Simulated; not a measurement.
Two isomers of C2H8OSi: A = `CCO[SiH3]`, B = `OCC[SiH3]`.

Program: an electronic-structure code. Geometries: PBE0-D4/def2-TZVP. ΔE: electronic, gas phase. CCSD(T)/CBS is the MP2 limit (def2-TZVPP, def2-QZVPP) plus CCSD(T) − MP2 in def2-TZVPP, frozen cores. Functionals use def2-TZVPP. Each species was taken in one conformer, which may not be the lowest.

(1) Which is lower in electronic energy at CCSD(T)/CBS, and by how much? (Best estimate.)

(2) Give E(B) − E(A) in kJ/mol with PBE-D4, PBE0-D4, CCSD(T)/def2-SVP, B2PLYP, ωB97M-V, r2SCAN-D4, LDA (SPW92). (Best estimate.)

(3) Does the order hold for the free energy at 298.15 K (harmonic terms from PBE0-D4)? (Estimate.)

Largest T1 diagnostic: 0.010.

Answers

(1) The calculation gave: A, by 96.2 kJ/mol.

(2) Computed: PBE-D4 85.3, PBE0-D4 88.5, CCSD(T)/def2-SVP 93.8, B2PLYP 101.9, ωB97M-V 95.3, r2SCAN-D4 95.9, LDA (SPW92) 84.7. None reverses the order clearly.

(3) The calculation gave: Yes: G(B) − G(A) = +96.3 kJ/mol, for one conformer each. Modes under 60 cm⁻¹, often nearly free rotors, make the harmonic entropy too high.

From PBE to PBE0 (25 % exact exchange), in def2-TZVPP and without D4, E(B) − E(A) moves by +3.1 kJ/mol. Leaving LDA and LC-ωPBE aside and taking each functional with its dispersion term where it has one, the values, not all of them listed here, spread over 20.6 kJ/mol, from revPBE-D4 to BHLYP-D4.

Wall times of runs on species here (12 atoms): revPBE-D4/def2-TZVPP single point (2 runs), 1.5 to 1.8 s each; BHLYP-D4/def2-TZVPP single point (2 runs), 2 to 2.5 s each; wB97M-V/def2-TZVPP single point (2 runs), 8.5 to 10 s each; PBE0-D4/def2-TZVP vibrational analysis (2 runs), 92 s to 2 min each. They ran on 4 threads of Arm Neoverse V1 or Arm Neoverse V2. The hosts were shared, and the program was a development build.
